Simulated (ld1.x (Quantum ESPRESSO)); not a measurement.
**lithium (Li) PAW: all-electron and pseudo phase curves**

Li, PAW, made with ld1.x (Quantum ESPRESSO) 7.5 (PBEsol, scalar-relativistic). Core [He], reference 2s0 2p1. Waves: 2s (bound, empty): rcut 2.35, rcutus 2.95 bohr; 2s channel at 1.35 Ry: rcut 2.35, rcutus 2.95 bohr; 2p (bound): rcut 3.65, rcutus 4.40 bohr; 2p channel at 1.5 Ry: rcut 3.65, rcutus 4.40 bohr; 3d channel at 0.15 Ry: rcut 3.20, rcutus 4.20 bohr; 3d channel at 1.25 Ry: rcut 3.20, rcutus 4.20 bohr. Local part: all-electron potential smoothed inside 2.40 bohr (lloc = -2). Core correction: Bessel-smoothed model core inside 2.40 bohr. Augmentation charge: PSQ, inside the norm-conserving radii.

The phase is arctan(r·u′/u) with u = r·R(r), unwrapped; energies in Ry, scanned from -2 to 5 Ry. A pole is an energy at which the radial function vanishes at the test radius. The pseudo phase is shifted by a multiple of π to meet the all-electron one at the reference energy, and phase errors are pseudo minus all-electron; the curves can meet again beyond the range given. Levels narrower than the energy grid can be missing from the lists of poles.

| channel | radius (bohr) | reference energy (Ry) | poles, all-electron | poles, pseudo | unbroken range about the reference energy with phases within 0.05 rad | phase error 1 Ry above the reference energy (rad) |
| --- | --- | --- | --- | --- | --- | --- |
| s | 4.75 | -0.24 | -0.00, 1.72, 4.49 | -0.00, 1.72, 2.66 | below 2.2 | -0.016 |
| p | 4.75 | -0.11 | 0.17, 1.60, 4.00 | 0.29, 1.61, 3.66 | below 0.0 | +1.926 |
| d | 4.75 | 0.15 | 0.94, 2.95 | 0.94, 2.99 | below 3.8 | +0.000 |

Phases in the p channel:

```tsv
E (Ry)	all-electron	pseudo
-2.00	1.415	1.427
-1.52	1.389	1.405
-1.04	1.343	1.365
-0.56	1.223	1.258
-0.08	-0.703	-0.695
0.40	-1.780	-1.628
0.88	-3.983	-2.062
1.36	-4.638	-4.631
1.84	-4.771	-4.752
2.32	-4.957	-4.815
2.80	-7.184	-4.911
3.28	-7.732	-7.142
3.76	-7.825	-7.886
4.24	-7.880	-7.987
4.72	-7.942	-8.143
```

Time and hardware: the calculation behind this needed 2.2 s (wall time) on one thread (processor not recorded).
